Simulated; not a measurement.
`[AlH2][CH](S)O[SiH3]` + NH₃ → `NC(S)O[SiH3]` + `[AlH3]`  (substitution at a C–Al bond)

Computed with an electronic-structure code on PBE0-D4/def2-TZVP structures; ΔE is electronic, products minus reactants. CCSD(T)/CBS adds triple-zeta CCSD(T) − MP2 to the extrapolated MP2 energy (def2 sets, frozen cores). This one scheme is used for every species. DFT in def2-TZVPP. B3LYP here is the variant with VWN-RPA as its local correlation; programs differ in this. One conformer a species, not always the lowest. Close contacts that the SMILES don't draw, and that count in the energies: S···Al 2.50 Å in `[AlH2][CH](S)O[SiH3]`.

Problem. Is it downhill or uphill in electronic energy at CCSD(T)/CBS, and by how much? (An estimate is asked.)

Solution. The program gave: Uphill: ΔE = +0.59 eV.

Problem. What do these levels give: PBE0-D4, B3LYP-D4, ωB97X-V, B2PLYP, PBE0, B3LYP, HF/def2-TZVPP, MP2/def2-TZVPP, SCS-MP2/def2-TZVPP, CCSD/def2-TZVPP, CCSD(T)/def2-TZVPP, SCS-MP2/def2-QZVPP? (An estimate is asked.)

Solution. The calculation gave: PBE0-D4 0.60, B3LYP-D4 0.57, ωB97X-V 0.48, B2PLYP 0.55, PBE0 0.59, B3LYP 0.54, HF/def2-TZVPP 0.26, MP2/def2-TZVPP 0.59, SCS-MP2/def2-TZVPP 0.51, CCSD/def2-TZVPP 0.50, CCSD(T)/def2-TZVPP 0.55, SCS-MP2/def2-QZVPP 0.54 eV.

Largest T1 diagnostic among the species: 0.013.

In def2-TZVPP, CCSD(T) changes the Hartree–Fock value by +0.29 eV (the triples alone add +0.05 eV) and MP2 changes it by +0.33 eV. From PBE to PBE0 (25 % exact exchange), in def2-TZVPP and without D4, ΔE moves by −0.07 eV.

Wall-clock times of runs on species here (4 to 12 atoms): PBE0-D4/def2-TZVPP single point (4 runs), 0.35 to 6.5 s each on 2 to 4 threads; wB97X-V/def2-TZVPP single point (4 runs), 1.3 to 16 s each on 2 to 4 threads; PBE0-D4/def2-TZVP relaxation (4 runs), 1.1 to 84 s each on 2 to 4 threads; MP2/def2-QZVPP single point (2 runs), 9.5 to 51 s each on 4 threads. They ran on various AMD EPYC and Arm Neoverse processors (where recorded). Some hosts were shared, and the program was a development build.
